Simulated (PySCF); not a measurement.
# From orbital energies to excitation energies

Species: C₇H₁₀S.
Structure used (PBE0-D3(BJ)/def2-SVP), in Å, numbered top down from 1:
```
atom  x, y, z in Å
C1     2.7141    0.0831   -0.9209
C2     1.5961    0.3786   -0.2572
C3     0.2106    0.0313   -0.6935
C4    -0.7364    1.2363   -0.8246
C5    -2.1274    0.6073   -0.8339
C6    -2.0125   -0.6295    0.0243
S7    -3.2415   -1.5374    0.5657
C8    -0.5490   -0.8745    0.2885
H9     2.6868   -0.4569   -1.8729
H10    3.6978    0.3681   -0.5393
H11    1.6681    0.9211    0.6957
H12    0.2631   -0.4796   -1.6712
H13   -0.5201    1.8467   -1.7129
H14   -0.6199    1.8899    0.0573
H15   -2.9460    1.2594   -0.4973
H16   -2.3994    0.2724   -1.8517
H17   -0.3443   -0.5572    1.3290
H18   -0.2877   -1.9408    0.2354
```

Computed, not measured: TDDFT PBE0/def2-SVPD, vertical, gas phase, core orbitals frozen in the response in PySCF.

Orbital energies (eV): HOMO-3 -9.60, HOMO-2 -8.03, HOMO-1 -7.73, HOMO -6.28, LUMO -2.02, LUMO+1 -0.03, LUMO+2 0.53.

Computed singlets:

| state | E (eV) | f |
| --- | --- | --- |
| S1 | 2.51 | 0.0000 |
| S2 | 4.84 | 0.0035 |
| S3 | 5.48 | 0.074 |
| S4 | 5.60 | 0.256 |
| S5 | 5.79 | 0.027 |
| S6 | 6.39 | 0.0002 |

Assign a leading configuration to S1, S2 and S5 and set E beside the orbital difference Δε.

```tsv
state	leading configuration	weight	Δε (eV)	E (eV)	E − Δε (eV)	f	other configurations
S1	HOMO→LUMO	0.99	4.25	2.51	-1.75	0.0000	–
S2	HOMO-1→LUMO	0.98	5.71	4.84	-0.87	0.0035	–
S5	HOMO→LUMO+2	0.91	6.81	5.79	-1.01	0.027	–
```

E − Δε runs from -1.75 to -0.87 eV. Among themselves, these states come in the order of their orbital differences.

H and L stand for HOMO and LUMO. The other states: S3 5.48 eV, f 0.074, H-2→L (51%), H→L+1 (46%); S4 5.60 eV, f 0.256, H→L+1 (52%), H-2→L (42%); S6 6.39 eV, f 0.0002, H→L+3 (95%).

Summed over the main configurations (up to three a state, each over 8%) of all 6 singlets, the electron leaves HOMO with weight 3.82, HOMO-1 with weight 0.98 and HOMO-2 with weight 0.93.

One conformer stands for the species.

The TDDFT PBE0/def2-SVPD run behind this (18 atoms in its input) needed 56 s on one thread (processor not recorded).
